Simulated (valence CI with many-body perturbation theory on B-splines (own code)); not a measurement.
## E1 transitions of Hs LXXVII

Level of theory: relativistic CI+MBPT: four valence electrons over a frozen Dirac-Fock core [Ar] 3d10, radial functions for each j: 11 s, 11 p, 9 d, 7 f, 5 g, 2 h, 1 i, with the one-electron correlation potential Σ1 (screened to all orders), the two-electron term Σ2, the three-electron term Σ3, Breit, model QED; selected single and double excitations, second order for the rest (own B-spline code, finite nucleus).

No measured spectrum was set against this ion. As an estimate, large intervals hold to a few tenths of a per cent, small ones and those within an open d or f shell to about a per cent.

Lines 151 to 200 of 268 in falling wavelength, among levels below 2251.3 eV, chosen from the strongest by gf and those to the six lowest levels. Wavelengths and rates use the calculated energies. Electric multipoles are in the length gauge, E1 and E2 with the static RPA response of the core. Weak lines are less certain than strong ones. Lines between different terms over intervals too small for the method are left out, as are lines whose strength nearly cancels. The highest levels of a list are the least certain.

Levels are named by their leading jj configuration (3d3/2^4 stands for four electrons in 3d with j = 3/2), which in mixed levels can hold well under half, so a name can repeat and another be missing. Letters in brackets count levels of one name in rising energy.

| λ vac (nm) | Upper | Lower | A (s⁻¹) | S (a.u.) |
| --- | --- | --- | --- | --- |
| 1.277 | (4s 4p1/2 4p3/2 4d5/2) J=3 [c] | (4s^2 4p1/2 4d5/2) J=3 | 5.69e+11 | 4.09e-03 |
| 1.275 | (4p1/2^2 4p3/2 4d3/2) J=2 | (4s 4p1/2^2 4d3/2) J=2 | 3.15e+12 | 1.61e-02 |
| 1.274 | (4s 4p1/2 4p3/2 4d5/2) J=3 [c] | (4s^2 4p1/2 4d5/2) J=2 | 1.84e+13 | 1.31e-01 |
| 1.273 | (4s 4p1/2 4p3/2 4d5/2) J=4 [c] | (4s^2 4p1/2 4d5/2) J=3 | 1.05e+13 | 9.59e-02 |
| 1.270 | (4s 4p1/2 4p3/2^2) J=0 | (4s^2 4p1/2 4p3/2) J=1 | 9.15e+12 | 9.26e-03 |
| 1.267 | (4s 4p1/2 4p3/2 4d5/2) J=1 [b] | (4s^2 4p1/2 4d5/2) J=2 | 7.14e+12 | 2.15e-02 |
| 1.267 | (4s 4p1/2 4p3/2 4d3/2) J=1 [d] | (4s^2 4p1/2 4d3/2) J=1 | 1.14e+13 | 3.44e-02 |
| 1.266 | (4p1/2^2 4p3/2 4d3/2) J=2 | (4s 4p1/2^2 4d3/2) J=1 | 3.92e+12 | 1.96e-02 |
| 1.266 | (4s 4p1/2 4p3/2 4d3/2) J=2 [b] | (4s^2 4p1/2 4d3/2) J=2 | 1.20e+13 | 5.98e-02 |
| 1.264 | (4s 4p1/2 4p3/2 4d3/2) J=2 [d] | (4s^2 4p1/2 4d3/2) J=1 | 2.18e+13 | 1.09e-01 |
| 1.264 | (4p1/2^2 4p3/2^2) J=0 | (4s 4p1/2^2 4p3/2) J=1 | 1.63e+13 | 1.63e-02 |
| 1.261 | (4p1/2^2 4p3/2 4d3/2) J=1 | (4s 4p1/2^2 4d3/2) J=2 | 2.49e+12 | 7.39e-03 |
| 1.261 | (4s 4p1/2 4p3/2 4d3/2) J=0 [b] | (4s^2 4p1/2 4d3/2) J=1 | 1.50e+13 | 1.48e-02 |
| 1.261 | (4s 4p1/2^2 4f7/2) J=3 | (4s^2 4p1/2 4p3/2) J=2 | 2.85e+09 | 1.97e-05 |
| 1.260 | (4s 4p1/2 4p3/2^2) J=1 [a] | (4s^2 4p1/2 4p3/2) J=2 | 5.56e+11 | 1.64e-03 |
| 1.260 | (4p1/2^2 4p3/2 4d3/2) J=3 | (4s 4p1/2^2 4d3/2) J=2 | 1.40e+13 | 9.64e-02 |
| 1.260 | (4s 4p1/2^2 4p3/2) J=1 | (4s^2 4p1/2^2) J=0 | 1.20e+13 | 3.54e-02 |
| 1.259 | (4s 4p1/2 4p3/2 4d3/2) J=3 [b] | (4s^2 4p1/2 4d3/2) J=2 | 1.03e+13 | 7.08e-02 |
| 1.258 | (4s 4p1/2 4p3/2^2) J=2 [b] | (4s^2 4p1/2 4p3/2) J=2 | 2.09e+13 | 1.03e-01 |
| 1.258 | (4p1/2^2 4p3/2 4d3/2) J=0 | (4s 4p1/2^2 4d3/2) J=1 | 8.79e+12 | 8.64e-03 |
| 1.257 | (4s 4p1/2 4p3/2 4d3/2) J=1 [b] | (4s^2 4p1/2 4d3/2) J=2 | 1.06e+13 | 3.13e-02 |
| 1.255 | (4s 4p1/2 4p3/2^2) J=1 [b] | (4s^2 4p1/2 4p3/2) J=2 | 1.91e+13 | 5.60e-02 |
| 1.254 | (4s 4p1/2 4p3/2 4d5/2) J=2 [c] | (4s^2 4p1/2 4d5/2) J=3 | 1.22e+13 | 5.93e-02 |
| 1.254 | (4s 4p1/2 4p3/2 4d3/2) J=2 [c] | (4s^2 4p1/2 4d3/2) J=2 | 1.80e+12 | 8.75e-03 |
| 1.254 | (4s 4p1/2 4p3/2 4d5/2) J=1 [c] | (4s^2 4p1/2 4d5/2) J=2 | 6.50e+12 | 1.90e-02 |
| 1.252 | (4s 4p1/2 4p3/2 4d3/2) J=1 [c] | (4s^2 4p1/2 4d3/2) J=2 | 1.20e+13 | 3.50e-02 |
| 1.252 | (4s 4p1/2 4p3/2 4d3/2) J=3 [c] | (4s^2 4p1/2 4d3/2) J=2 | 1.22e+13 | 8.29e-02 |
| 1.252 | (4p1/2^2 4p3/2^2) J=2 | (4s 4p1/2^2 4p3/2) J=2 | 7.42e+12 | 3.60e-02 |
| 1.252 | (4p1/2^2 4p3/2 4d3/2) J=1 | (4s 4p1/2^2 4d3/2) J=1 | 8.15e+12 | 2.37e-02 |
| 1.252 | (4s 4p1/2 4p3/2 4d5/2) J=3 [d] | (4s^2 4p1/2 4d5/2) J=3 | 1.32e+13 | 8.95e-02 |
| 1.251 | (4s 4p1/2 4p3/2^2) J=1 [a] | (4s^2 4p1/2 4p3/2) J=1 | 1.57e+13 | 4.56e-02 |
| 1.251 | (4s 4p1/2 4p3/2 4d5/2) J=2 [c] | (4s^2 4p1/2 4d5/2) J=2 | 1.70e+12 | 8.23e-03 |
| 1.250 | (4s 4p1/2 4p3/2^2) J=2 [b] | (4s^2 4p1/2 4p3/2) J=1 | 2.35e+11 | 1.13e-03 |
| 1.248 | (4s 4p1/2 4p3/2 4d5/2) J=2 [d] | (4s^2 4p1/2 4d5/2) J=3 | 5.64e+12 | 2.71e-02 |
| 1.246 | (4s 4p1/2 4p3/2^2) J=1 [b] | (4s^2 4p1/2 4p3/2) J=1 | 7.39e+12 | 2.12e-02 |
| 1.245 | (4s 4p1/2 4p3/2 4d5/2) J=2 [d] | (4s^2 4p1/2 4d5/2) J=2 | 1.09e+13 | 5.20e-02 |
| 1.235 | (4s 4p1/2 4p3/2 4d3/2) J=1 [a] | (4s 4p1/2^2 4p3/2) J=1 | 1.33e+08 | 3.72e-07 |
| 1.235 | (4s 4p1/2 4p3/2 4d3/2) J=0 [a] | (4s 4p1/2^2 4p3/2) J=1 | 2.53e+12 | 2.35e-03 |
| 1.234 | (4s 4p1/2 4p3/2 4d3/2) J=2 [a] | (4s 4p1/2^2 4p3/2) J=1 | 1.15e+12 | 5.32e-03 |
| 1.225 | (4s 4p1/2 4p3/2 4d3/2) J=1 [d] | (4s^2 4p1/2 4d3/2) J=2 | 2.95e+11 | 8.02e-04 |
| 1.222 | (4s 4p1/2 4p3/2 4d3/2) J=2 [d] | (4s^2 4p1/2 4d3/2) J=2 | 3.10e+12 | 1.40e-02 |
| 1.207 | (4s 4p1/2 4p3/2 4d3/2) J=1 [a] | (4s 4p1/2^2 4p3/2) J=2 | 2.70e+11 | 7.03e-04 |
| 1.206 | (4s 4p1/2 4p3/2 4d3/2) J=2 [a] | (4s 4p1/2^2 4p3/2) J=2 | 2.06e+12 | 8.89e-03 |
| 1.200 | (4s 4p1/2 4p3/2 4d3/2) J=3 [a] | (4s 4p1/2^2 4p3/2) J=2 | 4.26e+11 | 2.55e-03 |
| 1.196 | (4s 4p1/2 4p3/2 4d3/2) J=2 [b] | (4s 4p1/2^2 4p3/2) J=1 | 3.16e+11 | 1.34e-03 |
| 1.189 | (4s 4p1/2 4p3/2 4d3/2) J=1 [b] | (4s 4p1/2^2 4p3/2) J=1 | 9.07e+11 | 2.26e-03 |
| 1.186 | (4s 4p1/2 4p3/2 4d3/2) J=2 [c] | (4s 4p1/2^2 4p3/2) J=1 | 1.17e+11 | 4.83e-04 |
| 1.185 | (4s 4p1/2 4p3/2 4d3/2) J=1 [c] | (4s 4p1/2^2 4p3/2) J=1 | 2.51e+09 | 6.17e-06 |
| 1.178 | (4s^2 4d3/2^2) J=2 | (4s^2 4p1/2 4d3/2) J=1 | 3.26e+13 | 1.32e-01 |
| 1.170 | (4s 4p1/2 4p3/2 4d3/2) J=2 [b] | (4s 4p1/2^2 4p3/2) J=2 | 3.74e+12 | 1.48e-02 |

Run time: the calculation behind this took 6.1 min on one thread of Arm Neoverse N1. The host was shared, so the time is rough.
